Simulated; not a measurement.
Q: The mean radii <r> (bohr) of the occupied orbitals of an atom or ion are listed with their occupations. Method: non-relativistic Kohn-Sham, LDA (Slater exchange, Perdew-Wang correlation), spin-unpolarised, spherical densities, point nucleus; computed with a radial shooting solver on a logarithmic mesh with Libxc functionals.

| orbital | occ. | <r> |
|---|---|---|
| 1s | 2 | 0.01559 |
| 2s | 2 | 0.06440 |
| 2p | 6 | 0.05423 |
| 3s | 2 | 0.1502 |
| 3p | 4 | 0.1411 |

Name the element and its charge.

A: Z = 97, berkelium, charge +81: Bk81+ in [Ne] 3s2 3p4. The 1s radius gives Z: for a bare nucleus <r> = 1.5/Z, 0.01546 bohr for Z = 97, and screening makes it slightly larger (0.01559 here). The occupations add up to 16, and the charge is Z minus that.

The run behind this took 0.05 s of wall time on one thread (processor not recorded).
